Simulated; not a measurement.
Pulling on the Ga1–H2 bond in GaH5O (SMILES O.[GaH3]) (multiplicity 1 held, fragments rigid). Energies count from the point at 1.574 Å.
Geometry at that point (charge 0, multiplicity 1):
```xyz
7

Ga    -0.45035     0.23177    -0.07146
H     -0.65438     0.70893     1.41487
H      0.14123     1.26274    -1.11585
H     -1.22397    -1.02508    -0.61948
O      1.46732    -0.83528     0.30113
H      2.14120    -0.23298     0.63996
H      1.81826    -1.21609    -0.51342
```

R- and RO- levels are restricted; in cc, def2 and unpolarised 6-31G sets they are followed outwards from rest. Unrestricted levels (U-) break spin symmetry where that is lower. Curves can end on different states.

Cores are frozen in the correlated methods. Filled d and f shells under p-block atoms count as core.

Programs: an electronic-structure code. Values without a source in brackets are computed.

**Question.** One of these levels gives 488.3 kJ/mol for the energy at R = 5.038 Å. Which?
A) U-SCS-MP2/cc-pVDZ
B) U-HF/cc-pVDZ
C) R-MP2/cc-pVDZ
D) R-CCSD/cc-pVDZ

**Answer.** C, R-MP2/cc-pVDZ. The others give 280.3 (U-HF/cc-pVDZ), 344.9 (U-SCS-MP2/cc-pVDZ), 375.8 (R-CCSD/cc-pVDZ). With the bond pulled this far, restricted CCSD ends too high, and restricted MP2 higher still: this is a failure of these methods on a closed-shell reference, not the bond's true energy.

Doubts at one or more of the structures used: a spin-contaminated determinant (U-HF/cc-pVDZ, U-SCS-MP2/cc-pVDZ); a restricted determinant that unrestricted orbitals would lower (R-MP2/cc-pVDZ, R-CCSD/cc-pVDZ); other coupled-cluster roots lie near (R-CCSD/cc-pVDZ); T1 above 0.05 (R-CCSD/cc-pVDZ).
